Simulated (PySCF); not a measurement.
Isomers of C6H14Si3, mass 170.040 u with the commonest isotopes. Computed with PBE0/pcSseg-1 in PySCF (dipole) on a GFN2-xTB geometry, gas phase. One conformer each, none proved a minimum here; rigid rotors.

Question: Order these by out-of-plane moment Σ m c² = (Ia + Ib − Ic)/2, largest first.
A. `[CH:1]#[C:2][SiH2:3][SiH2:4][SiH2:5][CH:6]1[CH2:7][CH2:8][CH2:9]1` with C2–Si3–Si4–Si5 58°, Si3–Si4–Si5–C6 178°, Si4–Si5–C6–C7 174°, Si5–C6–C7–C8 -130°, C6–C7–C8–C9 10°, C7–C8–C9–C6 -10°, Si5–C6–C9–C8 131°
B. `[CH3:1][C:2]1=[CH:3][Si@@H:4]([CH2:5][SiH3:6])[CH:7]=[CH:8][SiH2:9]1` with C3–Si4–C5–Si6 -57°
C. `[CH:1]#[C:2][C@H:3]1[SiH2:4][C@H:5]([SiH2:6][CH2:7][CH3:8])[SiH2:9]1` with Si4–C5–Si6–C7 74°, C5–Si6–C7–C8 -62°
D. `[CH2:1]=[C:2]([CH3:3])[Si@H:4]1[SiH2:5][CH:6]=[CH:7][CH2:8][SiH2:9]1` with C1–C2–Si4–Si5 121°, C2–Si4–Si5–C6 148°, Si4–Si5–C6–C7 -46°, C6–C7–C8–Si9 72°, C7–C8–Si9–Si4 -64°

Answer: D (91.96 u·Å²), A (75.64 u·Å²), B (41.77 u·Å²), C (32.22 u·Å²).

Question: Order these by rotational constant B, smallest first.
A. `[CH:1]#[C:2][SiH2:3][SiH2:4][SiH2:5][CH:6]1[CH2:7][CH2:8][CH2:9]1` with C2–Si3–Si4–Si5 58°, Si3–Si4–Si5–C6 178°, Si4–Si5–C6–C7 174°, Si5–C6–C7–C8 -130°, C6–C7–C8–C9 10°, C7–C8–C9–C6 -10°, Si5–C6–C9–C8 131°
B. `[CH3:1][C:2]1=[CH:3][Si@@H:4]([CH2:5][SiH3:6])[CH:7]=[CH:8][SiH2:9]1` with C3–Si4–C5–Si6 -57°
C. `[CH:1]#[C:2][C@H:3]1[SiH2:4][C@H:5]([SiH2:6][CH2:7][CH3:8])[SiH2:9]1` with Si4–C5–Si6–C7 74°, C5–Si6–C7–C8 -62°
D. `[CH2:1]=[C:2]([CH3:3])[Si@H:4]1[SiH2:5][CH:6]=[CH:7][CH2:8][SiH2:9]1` with C1–C2–Si4–Si5 121°, C2–Si4–Si5–C6 148°, Si4–Si5–C6–C7 -46°, C6–C7–C8–Si9 72°, C7–C8–Si9–Si4 -64°

Answer: A (368.8 MHz), C (519.7 MHz), B (590.2 MHz), D (724.5 MHz).

Question: Order these by radius of gyration √(Σ m r²/M), smallest first.
A. `[CH:1]#[C:2][C@H:3]1[SiH2:4][C@H:5]([SiH2:6][CH2:7][CH3:8])[SiH2:9]1` with Si4–C5–Si6–C7 74°, C5–Si6–C7–C8 -62°
B. `[CH3:1][C:2]1=[CH:3][Si@@H:4]([CH2:5][SiH3:6])[CH:7]=[CH:8][SiH2:9]1` with C3–Si4–C5–Si6 -57°
C. `[CH:1]#[C:2][SiH2:3][SiH2:4][SiH2:5][CH:6]1[CH2:7][CH2:8][CH2:9]1` with C2–Si3–Si4–Si5 58°, Si3–Si4–Si5–C6 178°, Si4–Si5–C6–C7 174°, Si5–C6–C7–C8 -130°, C6–C7–C8–C9 10°, C7–C8–C9–C6 -10°, Si5–C6–C9–C8 131°
D. `[CH2:1]=[C:2]([CH3:3])[Si@H:4]1[SiH2:5][CH:6]=[CH:7][CH2:8][SiH2:9]1` with C1–C2–Si4–Si5 121°, C2–Si4–Si5–C6 148°, Si4–Si5–C6–C7 -46°, C6–C7–C8–Si9 72°, C7–C8–Si9–Si4 -64°

Answer: D (2.367 Å), B (2.594 Å), A (2.637 Å), C (3.005 Å).

| SMILES | point group | Ia (u·Å²) | Ib (u·Å²) | Ic (u·Å²) | κ | μa (D) | μb (D) | μc (D) |
| --- | --- | --- | --- | --- | --- | --- | --- | --- |
| C#C[C@H]1[SiH2][C@H]([SiH2]CC)[SiH2]1 | C1 | 242.68 | 972.37 | 1150.60 | -0.90 | 1.31 | 0.14 | 0.35 |
| C=C(C)[Si@H]1[SiH2]C=CC[SiH2]1 | C1 | 346.92 | 697.56 | 860.56 | -0.68 | 0.05 | 0.48 | 0.45 |
| C#C[SiH2][SiH2][SiH2]C1CCC1 | C1 | 240.85 | 1370.49 | 1460.06 | -0.97 | 1.29 | 0.10 | 0.23 |
| CC1=C[Si@@H](C[SiH3])C=C[SiH2]1 | C1 | 329.40 | 856.27 | 1102.12 | -0.76 | 0.35 | 0.11 | 0.46 |

Timing: 4 timed runs behind this (PBE0/pcSseg-1 NMR shielding; inputs of 23 atoms) took 1.9 to 2.3 min of wall time each, on one thread of Arm Neoverse N1. The hosts were shared, so the times are rough.
